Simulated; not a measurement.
`[CH3][AlH][CH2][TeH]` → `[AlH2][CH2]C[TeH]`  (isomerisation)

Gas-phase electronic energies from the program, PBE0-D4/def2-TZVP geometries. CCSD(T)/CBS is the MP2 limit (def2-TZVPP, def2-QZVPP) plus CCSD(T) − MP2 in def2-TZVPP, frozen cores. Functionals use def2-TZVPP. B3LYP here is the variant with VWN-RPA as its local correlation; programs differ in this. def2 core potentials past Kr. For Te outer-core shells are correlated without core-valence functions, which leaves a few kJ/mol of doubt a bond. One conformer a species, not always the lowest. Close contacts that the SMILES don't draw, and that count in the energies: Te···Al 2.86 Å in `[CH3][AlH][CH2][TeH]`.

```tsv
level	ΔE (kJ/mol)
r2SCAN-D4	93.3
B3LYP-D4	80.6
B3LYP	79.4
MP2/def2-TZVPP	86.3
CCSD/def2-TZVPP	80.4
HF/def2-QZVPP	66.2
SCS-MP2/def2-QZVPP	81.7
HF/CBS(def2)	66.2
```

(1) What does CCSD(T)/CBS give? (An estimate is asked.)

Largest T1 diagnostic among the species: 0.011.

Results:

(1) The program gave: +87.3 kJ/mol. The listed levels differ from it by 6.0, -6.7, -7.9, -1.0, -6.9, -21.1, -5.6, -21.1 kJ/mol.

In def2-TZVPP, CCSD(T) changes the Hartree–Fock value by +17.3 kJ/mol (the triples alone add +3.5 kJ/mol) and MP2 changes it by +19.7 kJ/mol.

CCSD(T)/CBS has its own doubt, a few kJ/mol and more with outer-core shells, so smaller differences from it don't rank the levels.

Wall-clock times of runs on species here (11 atoms): PBE0-D4/def2-TZVPP single point (2 runs), 3.3 to 3.4 s each; B3LYP-D4/def2-TZVPP single point (2 runs), 5.5 to 6 s each; PBE0-D4/def2-TZVP relaxation (2 runs), 24 to 32 s each; CCSD(T)/def2-TZVPP single point (2 runs), 2.7 to 3.5 min each. They ran on 4 threads of Arm Neoverse V1 or Arm Neoverse V2. The hosts were shared, and the program was a development build.
